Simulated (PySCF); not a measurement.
This PySCF input asks for the NMR shieldings of SMILES C(#C)[SiH2][Ge@H]1[CH2]CS[SiH2]1, C$_{4}$H$_{10}$GeSSi$_{2}$; the geometry comes from GFN2-xTB.

```python
import basis_set_exchange as bse
import numpy as np
from pyscf import gto, dft
from pyscf.prop import nmr

atoms = """
C     2.819936    0.857747    1.178256
C     2.463849   -0.104693    0.550361
Si    1.807544   -1.530481   -0.428625
Ge   -0.373578   -0.883708   -1.086632
C    -1.492576   -0.688907    0.564716
C    -1.380055    0.740434    1.060757
S    -1.949827    1.977407   -0.166232
Si   -0.892145    1.264744   -1.885098
H     3.148985    1.691615    1.730368
H     2.703498   -1.752194   -1.566859
H     1.798157   -2.706120    0.449390
H    -1.061998   -1.986787   -1.886400
H    -1.170144   -1.355422    1.368423
H    -2.539906   -0.918178    0.357704
H    -0.347638    0.987683    1.319227
H    -2.008193    0.917719    1.934314
H    -1.819779    1.388671   -3.000799
H     0.285111    2.106786   -2.097807
"""
names = dict.fromkeys(["C", "Si", "Ge", "S", "H"], "pcSseg-1")
basis = {el: gto.basis.parse(bse.get_basis(n, elements=[el], fmt="nwchem")) for el, n in names.items()}
mol = gto.M(atom=atoms, basis=basis, charge=0, verbose=0)
mf = dft.RKS(mol, xc="PBE0")
mf.grids.level = 2
mf.grids.alignment = dft.numint.BLKSIZE   # the property module wants whole blocks of grid points
mf.conv_tol = 1e-9
mf.kernel()

calc = nmr.RKS(mf)   # GIAO
C = mf.mo_coeff
Co = C[:, mf.mo_occ > 0]
resp = mf.gen_response(singlet=True, hermi=2)
def vind(x):   # induced exchange potential for any number of trial vectors
    d = np.einsum("pi,xij,qj->xpq", C, 2 * x.reshape(-1, C.shape[1], Co.shape[1]), Co, optimize=True)
    return np.einsum("xpq,pi,qj->xij", resp(d - d.transpose(0, 2, 1)), C, Co, optimize=True).ravel()
mo1, _ = nmr.rhf.solve_mo1(calc, with_cphf=vind)
sigma = calc.kernel(mo1)
for i, s in enumerate(sigma):   # ppm
    print("%2d %-2s %9.2f" % (i, mol.atom_pure_symbol(i), np.trace(s) / 3))
```

**Question.** Give the expected output.

**Answer.** 
```
 0 C      78.94
 1 C     102.41
 2 Si    439.35
 3 Ge   1590.02
 4 C     161.74
 5 C     149.00
 6 S     636.01
 7 Si    396.84
 8 H      29.71
 9 H      27.23
10 H      27.12
11 H      27.74
12 H      29.79
13 H      30.50
14 H      28.84
15 H      28.61
16 H      26.94
17 H      26.89
```

These numbers come from an equivalent density-fitted implementation of the same equations, which agrees with the script to about 0.01 ppm for H and up to a few tenths of a ppm for heavy atoms, so last digits may differ.

Relativistic effects, spin–orbit coupling among them, are left out; they matter for Ge and for the light atoms bonded to it.

Size and cost of the density-fitted run: 231 basis functions, 110 s wall time on 1 thread of an Arm Neoverse N1, shared host; peak memory 1 GiB.
